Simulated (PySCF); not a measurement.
Run times: polonium in x2c-SVPall-2c with one added diffuse shell each of s, p type

Measured wall times of calculations with PySCF 2.14 in x2c-SVPall-2c with one added diffuse shell each of s, p type (8s12p7d2f, 93 functions), with two-component X2C-1e, run from one Python driver. Hardware: 1 thread of INTEL(R) XEON(R) PLATINUM 8581C CPU @ 2.30GHz on a shared host, 1.3 GiB allowed. The two-electron integrals over 93 functions were computed once and kept in memory (6.8 CPU seconds with the set-up); the times below exclude them.

Launch command (the driver calls PySCF for each step listed in the task file):

```bash
OMP_NUM_THREADS=1 python sorun2.py TASK.json OUT
```

```tsv
species	step	iterations	wall time (s)
Po [Xe] 4f14 5d10 6s2 6p4	GHF, spin-free	8	2.2
Po [Xe] 4f14 5d10 6s2 6p4	GMP2 (24 electrons), spin-free		0.66
Po [Xe] 4f14 5d10 6s2 6p4	GHF, screened spin-orbit	10	4.8
Po [Xe] 4f14 5d10 6s2 6p4	GMP2 (24 electrons), screened spin-orbit		0.34
Po [Xe] 4f14 5d10 6s2 6p3 7s1	GHF, spin-free	7	1.9
Po [Xe] 4f14 5d10 6s2 6p3 7s1	GMP2 (24 electrons), spin-free		0.33
Po [Xe] 4f14 5d10 6s2 6p3 7s1	GMP2 (24 electrons), screened spin-orbit		0.34
```

**Question.** Roughly how long does GHF, screened spin-orbit take for Po [Xe] 4f14 5d10 6s2 6p3 7s1 here?

**Answer.** About 5.1 s.

Peak memory of the process: 0.33 GiB. Times on a shared host vary from run to run.

Hardware used for the timed runs behind this: one thread of Intel Xeon Platinum 8581C. The machines were shared with other jobs.
